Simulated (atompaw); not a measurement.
# Plane-wave convergence, PAW (atompaw) potential for zirconium

- Element: zirconium
- Generator: atompaw 4.2.0.5
- Type: PAW
- Functional: PBEsol
- Relativity: scalar-relativistic
- Frozen core: [Ar] 3d10
- Valence charge: 12
- Reference configuration: 4s2 4p6 4d2 5s0 5p0 (charge +2)
- Partial waves: 4s (bound); 5s (bound, empty); 4p (bound); 5p (bound, empty); 4d (bound); 4d channel at 0.1 Ry
- Local potential: troulliermartins scheme with l = 3 at 0 Ry, radius 2.30 bohr
- Core correction: smooth core density matched at 2.00 bohr
- Augmentation charge: besselshape compensation charge, radius 2.10 bohr; PAW radius 2.85 bohr; waves and projectors: bloechl

The pseudo-atom Hamiltonian at the reference potential is diagonalised in spherical Bessel functions j_l(qr) that vanish at 20 bohr, with q² up to the cutoff. All-electron valence levels (Ry): 4s -5.0661, 5s -1.1689, 4p -3.4455, 5p -0.8448, 4d -1.2690.

Task: How do the lowest levels (Ry) of each channel move with the cutoff, and are there ghosts?

Result:

```
cutoff (Ry)     s #1     s #2     p #1     p #2     p #3     d #1     f #1  Σ f·Δε (mRy)
          8  -4.5092  -1.1442  -2.3356  -0.7384  -0.3391  -0.8860  -0.3099        8538.8
         15  -5.0321  -1.1635  -3.2953  -0.8304  -0.3669  -1.1219  -0.3122        1263.4
         25  -5.0598  -1.1686  -3.4416  -0.8440  -0.3715  -1.2555  -0.3132          62.9
         35  -5.0638  -1.1687  -3.4447  -0.8447  -0.3718  -1.2687  -0.3134          10.1
         50  -5.0660  -1.1689  -3.4453  -0.8448  -0.3718  -1.2690  -0.3134           1.5
         70  -5.0661  -1.1689  -3.4455  -0.8448  -0.3718  -1.2690  -0.3134           0.1
        400  -5.0661  -1.1689  -3.4455  -0.8448  -0.3718  -1.2690  -0.3134           0.0
```

Result: no extra level below or beside the all-electron valence levels (s, p, d, f tested); 10 mRy is reached at 40 Ry and 1 mRy at 55 Ry.

The atompaw run behind this took 2.1 s of wall time on one thread (processor not recorded).
